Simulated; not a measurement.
Reactions of C4H8, SMILES `C/C=C/C`.

Isolated molecules relaxed with PBE0-D4/def2-TZVP; ΔE leaves out vibrations. CBS: MP2 limit from def2 TZ/QZ plus the TZ coupled-cluster correction, frozen cores. This one scheme is used for every species, atoms too. Double bonds are as drawn, so ΔE can hold a change between cis and trans. Functionals use def2-TZVPP. No spin–orbit coupling; open shells (•) take unrestricted orbitals. Spin–orbit coupling would lower the free atoms: a little for C. For Br outer-core shells are correlated without core-valence functions, so the limit isn't a true one: a few kJ/mol of doubt a bond, and 10 to 20 or more in all where bonds break to atoms. Scalar relativity is left out up to krypton. Each species was taken in one conformer, which may not be the lowest.

| reaction | HF/CBS(def2) (eV) | ωB97M-V (eV) |
| --- | --- | --- |
| `C/C=C/C` → 4 C• + 8 H• | 38.24 | 50.29 |
| `C/C=C/C` + HCl → `C/C=C/Cl` + CH₄ | 0.21 | 0.16 |
| `C/C=C/C` → `C=C(C)C` | -0.02 | -0.05 |
| `C/C=C/C` + `CCC` → `C/C=C/C(C)C` + CH₄ | 0.02 | -0.12 |
| `C/C=C/C` → `C=CCC` | 0.10 | 0.12 |
| `C/C=C/C` → `C=CC` + `[CH2]` (triplet) | 3.09 | 4.64 |
| `C/C=C/C` + HBr → `C/C=C/Br` + CH₄ | 0.19 | 0.12 |

(1) Give the CCSD(T)/CBS values in the same order. (Best estimate.)

Largest T1 diagnostic: 0.011, for `[CH2]` (triplet).

Answers

(1) The program gave: 50.14, 0.18, -0.05, -0.13, 0.10, 4.61, 0.12 eV.

Wall times of runs on species here (2 to 18 atoms): PBE0-D4/def2-TZVPP single point (12 runs), 0.2 to 12 s each on 2 to 4 threads, plus one NVIDIA H100 GPU for one of the runs; PBE0-D4/def2-TZVP vibrational analysis (10 runs), 1.5 s to 1.8 min each on 2 to 4 threads. They ran on various AMD EPYC, Arm Neoverse and Intel Xeon processors (where recorded). Some hosts and some GPUs were shared with other jobs. The program was a development build.
